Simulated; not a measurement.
The numbers below are computed, except where a source is named.
Ts I, 117 electrons, occupied as [Rn] 5f14 6d10 7s2 7p4 6f1 (a chosen configuration; the ground configuration is not known).

Code: a radial shooting solver on a logarithmic mesh with Libxc functionals. Model: Dirac Kohn-Sham, LDA (Slater exchange, Perdew-Wang correlation), spin-unpolarised, spherical densities, finite nucleus; open shells fill j = l - 1/2 first; Fermi nuclear charge, rms radius 6.13 fm (estimated from 0.836 A^(1/3) + 0.57 fm).

Energy parts (eV):
part                       energy
total                 -1455815.11
kinetic                2196151.94
electron-nucleus      -4140352.71
Hartree                 508642.08
exchange-correlation    -20256.41

Orbitals (lengths in bohr, moments of r in powers of bohr; <r^-3> diverges for s and p1/2):
orbital	occ.	eigenvalue (eV)	<r^-3>
1s1/2	2	-216050.9	-
2s1/2	2	-44914.41	-
2p1/2	2	-44018.31	-
2p3/2	4	-30008.25	88040
3s1/2	2	-12174.21	-
3p1/2	2	-11684.30	-
3p3/2	4	-8270.161	24470
3d3/2	4	-7449.949	4450
3d5/2	6	-6902.322	2836
4s1/2	2	-3568.350	-
4p1/2	2	-3316.576	-
4p3/2	4	-2328.969	7323
4d3/2	4	-1925.957	1315
4d5/2	6	-1775.008	804.7
4f5/2	6	-1247.735	222.2
4f7/2	8	-1202.659	199.2
5s1/2	2	-980.0957	-
5p1/2	2	-862.8436	-
5p3/2	4	-569.4440	2171
5d3/2	4	-395.8903	358.1
5d5/2	6	-355.8670	214.2
6s1/2	2	-208.8395	-
6p1/2	2	-163.2715	-
5f5/2	6	-147.9902	46.61
5f7/2	8	-138.8248	41.11
6p3/2	4	-94.6211	480.6
6d3/2	4	-39.7326	58.20
6d5/2	6	-33.4382	32.98
7s1/2	2	-29.5552	-
7p1/2	2	-18.0134	-
7p3/2	2	-9.6767	51.07
6f5/2	1	-0.4327	0.001468
6f7/2	0	-0.4325	0.001285

The highest occupied level is 6f5/2 at -0.433 eV. Summed over all electrons, <r^2> = 398.6 bohr^2, which gives a Langevin (diamagnetic) susceptibility term of -316 x 10^-6 cm^3/mol. The density falls to 0.001 e/bohr^3 at r = 4.46 bohr. The electron density at the nucleus is 5.524e+07 e/bohr^3.

The run behind this needed 0.31 s on one thread (processor not recorded).
